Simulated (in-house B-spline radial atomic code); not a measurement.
Inner levels of moscovium as electrons are removed. A shift is the extra binding of the orbital against the neutral atom ([Rn] 5f14 6d10 7s2 7p3). Computed with an all-electron radial atomic-structure program (B-spline basis): non-relativistic Hartree-Fock, average of the configuration, point nuclei.

For ions that NIST doesn't list, the configuration is carried over from the isoelectronic series.

This level leaves out relativity, spin-orbit splitting included, which matters for heavy ions.

| ion | configuration | shift of 4p (eV) | shift of 3d (eV) | shift of 3p (eV) | radius of 4p (bohr) | radius of 3d (bohr) | radius of 3p (bohr) | Σ<r²> (bohr²) | change of density at nucleus (bohr⁻³) |
| --- | --- | --- | --- | --- | --- | --- | --- | --- | --- |
| Mc53+ | [Kr] 4d10 4f14 5s2 | 1996.73 | 2128.46 | 2113.53 | 0.26446 | 0.10781 | 0.12542 | 3.0282 | 989.33 |
| Mc54+ | [Kr] 4d10 4f14 5s1 | 2055.45 | 2193.35 | 2177.55 | 0.26421 | 0.10779 | 0.1254 | 2.7707 | -527.85 |
| Mc55+ | [Kr] 4d10 4f14 | 2114.53 | 2258.71 | 2242.02 | 0.26396 | 0.10776 | 0.12538 | 2.517 | -2076.25 |
| Mc56+ | [Kr] 4d10 4f13 | 2203.1 | 2370.62 | 2352.73 | 0.26292 | 0.10769 | 0.1253 | 2.4336 | -1973.27 |
| Mc57+ | [Kr] 4d10 4f12 | 2292.42 | 2483.8 | 2464.64 | 0.26189 | 0.10762 | 0.12522 | 2.3522 | -1868.12 |
| Mc58+ | [Kr] 4d10 4f11 | 2382.46 | 2598.24 | 2577.75 | 0.26086 | 0.10754 | 0.12513 | 2.2728 | -1760.81 |
| Mc59+ | [Kr] 4d10 4f10 | 2473.23 | 2713.95 | 2692.06 | 0.25984 | 0.10747 | 0.12505 | 2.1953 | -1651.35 |
| Mc60+ | [Kr] 4d10 4f9 | 2564.73 | 2830.91 | 2807.56 | 0.25881 | 0.10739 | 0.12496 | 2.1196 | -1539.71 |
| Mc61+ | [Kr] 4d10 4f8 | ? | ? | ? | ? | ? | ? | ? | ? |
| Mc62+ | [Kr] 4d10 4f7 | 2749.88 | 3068.59 | 3042.08 | 0.25678 | 0.10722 | 0.12478 | 1.9735 | -1310.02 |
| Mc63+ | [Kr] 4d10 4f6 | 2843.53 | 3189.29 | 3161.1 | 0.25577 | 0.10713 | 0.12468 | 1.9029 | -1191.92 |
| Mc64+ | [Kr] 4d10 4f5 | ? | ? | ? | ? | ? | ? | ? | ? |
| Mc65+ | [Kr] 4d10 4f4 | ? | ? | ? | ? | ? | ? | ? | ? |
| Mc66+ | [Kr] 4d10 4f3 | 3128.74 | 3558.78 | 3525.09 | 0.25276 | 0.10686 | 0.12438 | 1.7006 | -824.71 |
| Mc67+ | [Kr] 4d10 4f2 | 3225.22 | 3684.39 | 3648.72 | 0.25176 | 0.10676 | 0.12427 | 1.6361 | -698.01 |
| Mc68+ | [Kr] 4d10 4f1 | 3322.41 | 3811.22 | 3773.47 | 0.25077 | 0.10667 | 0.12417 | 1.573 | -569.13 |
| Mc69+ | [Kr] 4d10 | 3420.29 | 3939.26 | 3899.36 | 0.24979 | 0.10657 | 0.12405 | 1.5113 | -438.1 |
| Mc70+ | [Kr] 4d9 | 3511.45 | 4059.71 | 4016.89 | 0.249 | 0.10657 | 0.12394 | 1.4383 | -286.6 |
| Mc71+ | [Kr] 4d8 | 3603.12 | 4181.02 | 4135.2 | 0.24821 | 0.10647 | 0.12382 | 1.3664 | -133.28 |
| Mc72+ | [Kr] 4d7 | 3695.31 | 4303.18 | 4254.29 | 0.24743 | 0.10636 | 0.1237 | 1.2956 | 21.92 |
| Mc73+ | [Kr] 4d6 | 3788.01 | 4426.18 | 4374.16 | 0.24665 | 0.10626 | 0.12358 | 1.2258 | 178.93 |
| Mc74+ | [Kr] 4d5 | 3881.23 | 4550.02 | 4494.81 | 0.24588 | 0.10616 | 0.12345 | 1.1571 | 337.82 |

(1) Fill in the row of Mc61+.

(2) Fill in the row of Mc64+.

(3) Fill in the row of Mc65+.

Answers

(1) shift of 4p (eV): 2656.94; shift of 3d (eV): 2949.13; shift of 3p (eV): 2924.23; radius of 4p (bohr): 0.25779; radius of 3d (bohr): 0.1073; radius of 3p (bohr): 0.12487; Σ<r²> (bohr²): 2.0457; change of density at nucleus (bohr⁻³): -1425.94.

(2) shift of 4p (eV): 2937.89; shift of 3d (eV): 3311.23; shift of 3p (eV): 3281.28; radius of 4p (bohr): 0.25476; radius of 3d (bohr): 0.10704; radius of 3p (bohr): 0.12458; Σ<r²> (bohr²): 1.8339; change of density at nucleus (bohr⁻³): -1071.69.

(3) shift of 4p (eV): 3032.96; shift of 3d (eV): 3434.39; shift of 3p (eV): 3402.61; radius of 4p (bohr): 0.25376; radius of 3d (bohr): 0.10695; radius of 3p (bohr): 0.12448; Σ<r²> (bohr²): 1.7665; change of density at nucleus (bohr⁻³): -949.28.

Timing: 23 timed runs behind this took 0.04 to 0.17 s of wall time each (median 0.08 s), on one thread (processor not recorded).
